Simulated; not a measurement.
The numbers below are computed, except where a source is named.
Sr14+, configuration [Ne] 3s1.75 3p6 3d6 4p0.25 (fractional occupations, a model configuration). Code: a radial shooting solver on a logarithmic mesh with Libxc functionals. Model: scalar-relativistic Kohn-Sham, PBE, spin-polarised, spherical densities, finite nucleus; open shells are filled with parallel spins first (spin-orbit coupling, left out, can overturn this in heavy ions); Fermi nuclear charge, rms radius 4.224 fm.

Local quantities along the radius. ELF = 1/(1 + alpha^2) is the electron localisation function; alpha = (tau - tau_W)/tau_unif compares the Pauli kinetic energy density with that of the uniform gas (summed over spins). tau is taken from the large components.

```
   r/bohr * ELF (the largest magnitude, 1, reaches the edge; | marks zero)
 0.001499 |                                                      *
 0.001921 |                                                      *
 0.002461 |                                                      *
 0.003154 |                                                      *
 0.004042 |                                                      *
 0.005179 |                                                      *
 0.006637 |                                                      *
 0.008505 |                                                      *
   0.0109 |                                                      *
  0.01397 |                                                      *
   0.0179 |                                                     *
  0.02293 |                                                    *
  0.02939 |                                                 *
  0.03766 |                                      *
  0.04826 |                      *
  0.06185 |                *
  0.07925 |                        *
   0.1016 |                                     *
   0.1301 |                                          *
   0.1668 |                                    *
   0.2137 |                 *
   0.2761 |                *
   0.3538 |                                  *
   0.4533 |                                           *
   0.5809 |                                        *
   0.7444 |                       *
    0.954 |   *
    1.222 |*
    1.567 |*
    2.007 *
    2.572 *
```

On this mesh the ELF has minima near r = 0.062, 0.24 bohr, which separate the shells, and maxima near 0.13 (0.79), 0.45 (0.79).

Self-consistent cycle (total energy in hartree, residual of the potential): 1: -3064.722374, 3e+01; 2: -3078.556545, 2e+01; 3: -3087.641811, 6e-01; 4: -3087.693756, 4e-01; 5: -3087.692678, 3e-02; 6: -3087.692654, 2e-03; 7: -3087.692667, 4e-04; 8: -3087.692668, 9e-05; 9: -3087.692668, 6e-05; 10: -3087.692668, 3e-05; 11: -3087.692668, 5e-06; 12: -3087.692668, 2e-07; 13: -3087.692668, 9e-08; 14: -3087.692668, 2e-08; 15: -3087.692668, 1e-08; 16: -3087.692668, 6e-09.

Time and hardware: the calculation behind this needed 0.21 s on one thread of Arm Neoverse N1. The host was shared, so the time is rough.
